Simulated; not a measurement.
`C#CBF` + PH₃ → `C#CBP` + H–F at 298.15 K and 1 bar (ligand exchange at a B–F bond).

Calculated with an electronic-structure code (gas phase, PBE0-D4/def2-TZVP geometries, no zero-point term in ΔE). CCSD(T)/CBS adds triple-zeta CCSD(T) − MP2 to the extrapolated MP2 energy (def2 sets, frozen cores). This one scheme is used for every species. One conformer a species, not always the lowest.

```csv
species,CCSD(T)/CBS energy (Eh),H − E (kJ/mol),S (J/(mol·K))
`C#CBF`,-201.88373,103.9,279.8
PH₃,-342.72256,73.1,210.2
`C#CBP`,-444.17035,146.0,305.8
H–F,-100.39570,33.5,173.6
```

H − E and S are ideal-gas, rigid-rotor, harmonic terms from PBE0-D4/def2-TZVP, for one conformer and one mirror image of each species. 1 Eh = 2625.50 kJ/mol, R = 8.31446 J/(mol·K).

**Question.** By hand: ΔE, ΔH, ΔS and ΔG.

**Answer.** ΔE = (-444.17035) + (-100.39570) − (-201.88373) − (-342.72256) = 0.04024 Eh = 105.7 kJ/mol. Δ(H − E) = 146.0 + 33.5 − 103.9 − 73.1 = 2.5, so ΔH = 108.2 kJ/mol. ΔS = 305.8 + 173.6 − 279.8 − 210.2 = -10.6 J/(mol·K). ΔG = 108.2 − 298.15 × (-10.6)/1000 = 111.4 kJ/mol.

**Question.** By hand: the equilibrium constant, and the temperature at which ΔG would vanish if ΔH and ΔS stayed fixed.

**Answer.** log₁₀ K = −ΔG/(RT ln 10) = -19.5. ΔH and −TΔS have one sign here, so there is no such temperature.

The number of gas molecules stays the same, so ΔS is small and ΔH decides. A doubt of 5 kJ/mol in ΔE shifts log₁₀ K by 0.9 here. Other conformers and mirror images would add mixing entropy, several J/(mol·K) or more a flexible species. These are equilibria of isolated gas molecules and say nothing of rates. Largest T1 diagnostic: 0.017 (customary marks: 0.02 for closed shells, 0.045 for open ones).

ΔS is within the doubt of such terms, so its sign, and with it that verdict, could turn.

Wall times of runs on species here (2 to 8 atoms): PBE0-D4/def2-TZVP relaxation (4 runs), 0.76 to 21 s each; PBE0-D4/def2-TZVP vibrational analysis (4 runs), 1.2 to 94 s each. They ran on 2 threads of Arm Neoverse V1 (where recorded). Some hosts were shared, so the times are rough. The program was a development build.
